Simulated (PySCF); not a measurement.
A survey of $^{19}$F NMR shifts

Calculated, not measured (PySCF 2.14.0 with density-fitted response routines): PBE0/pcSseg-1 with gauge-including orbitals, geometry: PBE0-D3(BJ)/def2-SVP. In vacuum, equivalent nuclei averaged, one computed conformer, non-relativistic Hamiltonian.

Shieldings were converted by a linear fit to measured shifts: $^{19}$F (scatter 6.9 ppm rms, 7.7 ppm with the 5 outliers that the fit left out vs CFCl3, solution or neat liquid, with a term for F on sp3 carbon). Occasional misses reach two or three times the rms, and more in compound classes unlike the fitted ones.

**Question.** Give the $^{19}$F shifts of `FCC(F)CF`, `FC[SiH2][Se][SiH3]`, `COC1=C(F)[C@@H]1F`, `CCC(F)(F)F`.

**Answer.** 
```json
{"compound": "[F:1][CH2:2][CH:3]([F:4])[CH2:5][F:6]", "environment": "F4: fluorine on an sp3 carbon", "δ (ppm)": "-207.4"}
{"compound": "[F:1][CH2:2][CH:3]([F:4])[CH2:5][F:6]", "environment": "F1/6: fluorine on an sp3 carbon (×2)", "δ (ppm)": "-238.6"}
{"compound": "FC[SiH2][Se][SiH3]", "environment": "fluorine on an sp3 carbon", "δ (ppm)": "-261.4"}
{"compound": "[CH3:1][O:2][C:3]1=[C:4]([F:5])[C@@H:6]1[F:7]", "environment": "F7: fluorine on an sp3 carbon", "δ (ppm)": "-120.7"}
{"compound": "[CH3:1][O:2][C:3]1=[C:4]([F:5])[C@@H:6]1[F:7]", "environment": "F5: vinylic fluorine", "δ (ppm)": "-163.8"}
{"compound": "CCC(F)(F)F", "environment": "fluorine of a CF3 group (×3)", "δ (ppm)": "-72.1"}
```

Relativistic effects, spin–orbit coupling among them, are left out; they matter for the fourth-row atoms present and their neighbours.

Time and hardware: 4 timed runs behind this (PBE0/pcSseg-1 NMR shielding; inputs of 11 to 12 atoms) took 9 to 25 s of wall time each, on one thread of Arm Neoverse V2 (where recorded). Some hosts were shared with other jobs, which can slow a run.
